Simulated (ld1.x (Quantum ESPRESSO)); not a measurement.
## Building the PAW potential for tantalum (LDA (PZ), scalar-relativistic).

Ta (Z = 73), PAW, made with ld1.x (Quantum ESPRESSO) 7.5 (LDA (PZ), scalar-relativistic). Core [Kr] 4d10 4f14, reference 5s2 5p6 5d3 6s1.5 6p0.5. Waves: 5s (bound): rcut 1.40, rcutus 1.75 bohr; 6s (bound): rcut 1.40, rcutus 1.75 bohr; 5p (bound): rcut 2.15, rcutus 2.65 bohr; 6p (bound): rcut 2.15, rcutus 2.65 bohr; 5d (bound): rcut 2.40, rcutus 2.65 bohr; 5d channel at 2.05 Ry: rcut 2.40, rcutus 2.65 bohr. Local part: all-electron potential smoothed inside 1.95 bohr (lloc = -1). Core correction: Bessel-smoothed model core inside 1.55 bohr. Augmentation charge: BESSEL, radius 1.45 bohr.

All-electron outer shells of the reference configuration (LDA (PZ), scalar-relativistic, ld1.x):

```
shell  level (eV)  outermost node (bohr)  outermost maximum (bohr)
   4d     -222.79                   0.22                      0.46
   5s      -73.98                   0.54                      0.98
   5p      -40.34                   0.58                      1.13
   4f      -25.72                      –                      0.44
   6s       -6.14                   1.32                      2.71
   5d       -4.46                   0.65                      1.58
   6p       -1.88                   1.59                      3.80
```

What the tests gave:

| Property | Result |
| --- | --- |
| Largest excitation error | -168 meV (all-electron minus pseudo) for 5s2 5p6 5d1 6s0 6p0, out of 7 test configurations |
| Lowest eigenvalue of the overlap operator | -0.01 (s channel); it is negative, so in a basis up to 400 Ry S is not positive definite and the file is unfit for use |

The ghost test of this file was not conclusive. Its overlap operator is not positive definite in a basis up to 400 Ry (lowest eigenvalue s -0.01), so the file is unfit for use: the generalised eigenproblem breaks down once the basis is large enough, and its test numbers describe a broken file.

Generation and tests took about 3.2 s on one core of a shared server CPU.
